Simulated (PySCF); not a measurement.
CHF₂, charge +1, singlet, at a GFN2-xTB geometry (a state made from the parent by changing its charge).

PySCF was given this input:
```python
from pyscf import gto, scf, dft

mol = gto.Mole()
mol.atom = '''
    F    -1.06087952   -0.20191152    0.01085310
    C     0.00896710    0.41830379    0.00407510
    F     1.05125768   -0.24693495   -0.01522574
    H     0.03279394    1.52979547    0.01490321
'''
mol.basis = 'def2-qzvpp'
mol.charge = 1
mol.verbose = 4
mol.build()

mf = dft.RKS(mol)
mf.xc = 'm062x'
mf = mf.density_fit(auxbasis='def2-universal-jkfit')
mf.kernel()
```

**Question.** What does this run give for the HOMO energy, total energy, Mulliken (on the basis functions themselves) charges in atom order?

**Answer.** 
```json
{
 "HOMO energy": "-23.31 eV",
 "total_energy": "-238.0313 Eh",
 "Mulliken (on the basis functions themselves) charges in atom order": "F1 0.02, C2 0.68, F3 0.02, H4 0.27"
}
```
